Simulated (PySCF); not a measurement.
Chain-length series, n-germane amino/cyano (end groups after the name). Isolated molecules, 0 K electronic values unless said otherwise. One relaxed conformer stands for each flexible species; it need not be the lowest. Strings in code marks are SMILES.

Calculation: TPSSh-D3(BJ)/def2-TZVP // PBE0-D3(BJ)/def2-SVP (PySCF 2.14.0). 

```csv
n,species,LUMO (eV)
2,`[NH2][GeH2][GeH2][C]#N`,-0.94
3,`[C](#N)[GeH2][GeH2][GeH2][NH2]`,-1.17
4,`N#[C][GeH2][GeH2][GeH2][GeH2][NH2]`,-1.36
5,`N#[C][GeH2][GeH2][GeH2][GeH2][GeH2][NH2]`,-1.50
```

Fit the LUMO to a + b/n by least squares and give the limit of the infinite chain.

a = -1.83 eV and b = 1.82 eV, with a largest residual of 0.05 eV. The limit a is a rough one, since such series level off at large n.
